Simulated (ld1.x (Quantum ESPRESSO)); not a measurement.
# Np (Z = 93): PAW pseudisation with revPBE, scalar-relativistic reference atom.

ld1.x (Quantum ESPRESSO) 7.5 input, shortened:

```
&input
   title='Np', zed=93., rel=1, dft='REVPBE', iswitch=3,
   config='[Rn] 5f4 6d0 7s0 7p0'
 /
 &inputp
   pseudotype=3, lpaw=.true., tm=.true., lloc=-1, rcloc=2.30,
   nlcc=.true., new_core_ps=.true., rcore=1.00,
   which_augfun='PSQ', rmatch_augfun=0.85
 /
8
7S  1  0   0.00   0.00  2.10  2.80  0.0
7S  1  0   0.00   0.65  2.10  2.80  0.0
7P  2  1   0.00   0.00  3.10  3.60  0.0
7P  2  1   0.00   4.15  3.10  3.60  0.0
6D  3  2   0.00   0.00  3.20  3.40  0.0
6D  3  2   0.00  -1.30  3.20  3.40  0.0
5F  4  3   4.00   0.00  0.75  1.00  0.0
5F  4  3   0.00  -0.30  0.75  1.00  0.0
 &test
   configts(1)='5f4 6d0 7s0 7p0'
 /
```

(1) Is the overlap operator S = 1 + Σ q|β⟩⟨β| positive definite (Bessel basis up to 400 Ry)?

Results:

(1) No: its lowest eigenvalue is -0.019, in the s channel, so the generalised eigenproblem breaks down once the basis is large enough.

Test run stopped at test 1 of 7 (negative rho).

The ghost test of this file was not conclusive. Its overlap operator is not positive definite in a basis up to 400 Ry (lowest eigenvalue s -0.02, p -0.01), so the file is unfit for use: the generalised eigenproblem breaks down once the basis is large enough, and its test numbers describe a broken file.

The run behind this took 1.5 s of wall time on one thread (processor not recorded).
